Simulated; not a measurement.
The numbers below are computed, except where a source is named.
Species: Md2.5+. Configuration: [Rn] 5f11.5 7p1 (fractional occupations, a model configuration).

Code: a radial shooting solver on a logarithmic mesh with Libxc functionals. Model: scalar-relativistic Kohn-Sham, r2SCAN, spin-unpolarised, spherical densities, finite nucleus; meta-GGA in the generalised Kohn-Sham scheme; Fermi nuclear charge, rms radius 5.89 fm (estimated from 0.836 A^(1/3) + 0.57 fm).

Energy parts (Ry):
| part | energy |
|---|---|
| total | -71221.8125 |
| kinetic | 87516.9453 |
| electron-nucleus | -183554.4361 |
| Hartree | 25935.2288 |
| exchange-correlation | -1119.5505 |

Orbitals (lengths in bohr, moments of r in powers of bohr; r(max) is where P^2 peaks):
orbital  occ.  eigenvalue (Ry)   <1/r>    r(max)
1s          2        -10759.95   146.7  0.006774
2s          2        -2092.618   34.68   0.04153
2p          6        -1674.296   27.27   0.03659
3s          2        -546.5501   12.66    0.1184
3p          6        -432.5374   10.61    0.1236
3d         10        -347.3609   9.710    0.1017
4s          2        -148.8138   5.542    0.2626
4p          6        -111.6278   4.747    0.2852
4d         10        -79.00075   4.276    0.2877
4f         14        -46.27166   3.932    0.2462
5s          2        -36.17115   2.557    0.5344
5p          6        -24.27544   2.171    0.5985
5d         10        -13.00681   1.832    0.6652
5f       11.5         -2.68545   1.303    0.7950
6s          2         -6.85644   1.098     1.114
6p          6         -3.99220  0.8585     1.346
7p          1         -1.15557  0.3237     3.502

The highest occupied level is 7p at -15.722 eV. The electron density at the nucleus is 1.495e+07 e/bohr^3 (large components only). Summed over all electrons, <r^2> = 61.86 bohr^2, which gives a Langevin (diamagnetic) susceptibility term of -49 x 10^-6 cm^3/mol. The density falls to 0.001 e/bohr^3 at r = 4.52 bohr.

Timing: the run behind this needed 0.18 s on one thread (processor not recorded).
